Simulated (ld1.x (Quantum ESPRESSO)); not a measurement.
Pseudopotential generation for Cd: TM, LDA (PZ), fully relativistic.

| Quantity | Value |
| --- | --- |
| Element | Cd (Z = 48) |
| Generator | ld1.x (Quantum ESPRESSO) 7.5 |
| Type | norm-conserving Troullier–Martins (Kleinman–Bylander form) |
| Functional | LDA (PZ) |
| Relativity | fully relativistic |
| Frozen core | [Kr] |
| Valence charge | 12 |
| Reference configuration | 4d10 5s0 5p0 (charge +2) |
| Partial waves | 5p (bound, empty): rc 2.25 bohr; 4d (bound): rc 1.70 bohr; 5s (bound, empty): rc 2.30 bohr |
| Local potential | the s channel |
| Core correction | Bessel-smoothed model core, default radius (core density twice the valence density) |

Open shells are filled in proportion to 2j + 1 (rel_dist='average').

All-electron outer shells of the reference configuration (LDA (PZ), scalar-relativistic, ld1.x):

| shell | level (eV) | outermost node (bohr) | outermost maximum (bohr) |
| --- | --- | --- | --- |
| 4p | -86.02 | 0.43 | 0.84 |
| 4d | -30.71 | 0.42 | 0.98 |
| 5s | -21.66 | 1.06 | 2.13 |
| 5p | -14.73 | 1.18 | 2.56 |

Results:

| Quantity | Value |
| --- | --- |
| Cutoffs needed | 70 Ry and 110 Ry (the cutoffs (Ry, on a coarse ladder) from which the occupation-weighted sum of valence levels, in a spherical-Bessel basis at the reference potential, stays within 10 and 1 mRy of its value at 400 Ry) |
| Ghost test | no extra level below or beside the all-electron valence levels (p1/2, p3/2, d3/2, d5/2, s, f tested) (spherical-Bessel basis up to 400 Ry, 20 bohr box) |
| Largest excitation error | -290 meV (all-electron minus pseudo) for 4d9 5s2 5p0, out of 7 test configurations |

Generation and tests took about 1.7 s on one core of a shared server CPU.
